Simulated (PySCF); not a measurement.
Run record: EPR job, `c1c[c]oc1BF` [radical].

Computed with UKS B3LYP, pcH-1 on B C F H O, non-relativistic, mean-field spin-orbit, GIAO (PySCF 2.14.0). Geometry: GFN2-xTB. A driver script takes a list of jobs; this job's settings line and coordinates (Å) are shown.

Command:
```bash
OMP_NUM_THREADS=1 python probes_run.py task.json out
```

Input:
```
{"job": {"kind": "epr", "basis": "pcH-1"}, "charge": 0, "multiplicity": 2}
F     -2.477234     0.982760     0.279056
B     -1.918863    -0.180423    -0.008289
C     -0.393350    -0.245341    -0.051775
C      0.581552     0.720343     0.161824
C      1.844411     0.115786    -0.011160
C      1.529201    -1.173673    -0.318612
O      0.252242    -1.424707    -0.351659
H     -2.624945    -1.091463    -0.213130
H      0.401476     1.745747     0.417341
H      2.814392     0.555627     0.073876
```

Task: What does the run print?

Result: 
```
UKS, coarse grid
  cycle   1  E = -354.03210382  |g| = 4.58e-01
  cycle   2  E = -353.91511715  |g| = 7.57e-01
  cycle   3  E = -354.10577143  |g| = 6.56e-02
  cycle   4  E = -354.10674124  |g| = 4.94e-02
  cycle   5  E = -354.10792189  |g| = 1.50e-02
  cycle   6  E = -354.10803633  |g| = 6.31e-03
  cycle   7  E = -354.10806119  |g| = 2.55e-03
  cycle   8  E = -354.10806921  |g| = 1.53e-03
  cycle   9  E = -354.10807293  |g| = 7.45e-04
UKS, final grid
  cycle   1  E = -354.10811113  |g| = 1.04e-03
  cycle   2  E = -354.10811026  |g| = 1.88e-03
  cycle   3  E = -354.10811190  |g| = 2.35e-04
  cycle   4  E = -354.10811197  |g| = 1.62e-04
  cycle   5  E = -354.10811204  |g| = 1.01e-04
  cycle   6  E = -354.10811205  |g| = 2.46e-05
E = -354.10811205 Eh   <S^2> = 0.7599 (exact 0.7500)
g shifts (ppm)      1          2          3
  rmc          -186       -186       -186
  gc             21         22        -56
  oz_so       -1500       -175        924
  total       -1664       -339        682
hyperfine (MHz)  atom isotope    a_iso     a_fc   dipolar eigenvalues
    0   19F       9.40       9.40    -18.19     -1.57     19.76
    1   11B       4.71       4.71     -2.25      0.13      2.12
    2   13C      37.59      37.59    -12.62     -2.77     15.39
    3   13C      34.17      34.17     -4.45     -1.42      5.87
    4   13C      81.43      81.43    -20.13     -5.84     25.97
    5   13C     624.91     624.91    -79.00    -54.14    133.14
    6   17O    -127.35    -127.35    -14.36      5.05      9.31
    7    1H       0.30       0.30     -1.13     -0.92      2.05
    8    1H       9.16       9.16     -3.25     -2.31      5.56
    9    1H       4.57       4.57     -7.78     -5.28     13.06
```

rmc, gc and oz_so are the mass-correction, gauge-correction and orbital-Zeeman/spin–orbit parts of the g shift along its three principal axes; a_iso is the isotropic hyperfine coupling and a_fc its Fermi-contact part. Atoms in this output count from 0.

Task: Get g_iso from the total shifts.

Result: Their mean is -440 ppm; added to g_e = 2.002319 it gives 2.00188.

Main results: ⟨S²⟩ 0.760; g_iso 2.0019.

One conformer (not necessarily the lowest) at the GFN2-xTB geometry, without solvent, vibrations or thermal averaging.

Hardware: one thread, Arm Neoverse V2 (aarch64), no GPU (shared host). Cost: 29 s of wall time (with the writing of density and orbital grids), 0.80 GiB resident at most.
Labels such as C1 count atoms from 1, the log's own numbers from 0.
